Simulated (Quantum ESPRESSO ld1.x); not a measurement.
The numbers below are computed, except where a source is named.
Ta27+, configuration [Kr] 4d10.

Level of theory: scalar-relativistic Kohn-Sham, LDA (Slater exchange, Perdew-Zunger correlation), spin-polarised, spherical densities, point nucleus (ld1.x of Quantum ESPRESSO 7.5).

Energy parts (Ry):
total: -30527.476
kinetic: 33608.739
electron-nucleus: -72183.277
Hartree: 8585.304
exchange-correlation: -538.242

Orbitals (lengths in bohr, moments of r in powers of bohr; r(max) is where P^2 peaks; r(90%) holds 90 % of the orbital's charge):
orbital,occ.,eigenvalue (Ry),<r>,r(90%),r(max)
1s,2,-5014.28,0.01867,0.0340,0.012
2s,2,-917.434,0.07903,0.123,0.067
2p,6,-812.471,0.07062,0.115,0.055
3s,2,-262.567,0.2044,0.299,0.189
3p,6,-231.332,0.2042,0.305,0.186
3d,10,-194.951,0.1849,0.287,0.152
4s,2,-101.762,0.4334,0.616,0.417
4p,6,-90.7557,0.4510,0.647,0.431
4d,10,-76.9905,0.4594,0.673,0.431

The highest occupied level is 4d at -1047.5 eV. Summed over all electrons, <r^2> = 5.055 bohr^2, which gives a Langevin (diamagnetic) susceptibility term of -4 x 10^-6 cm^3/mol. The density falls to 0.001 e/bohr^3 at r = 1.26 bohr. For comparison, the ionisation energy in NIST's Atomic Spectra Database is 1064 eV (theoretical). In exact Kohn-Sham theory the highest level is minus the ionisation energy, but local and semilocal functionals leave it too shallow, through self-interaction and a potential that decays too fast; potentials with the right tail come closer.

Run time: the run behind this took 1.6 s (wall time) on one thread (processor not recorded).
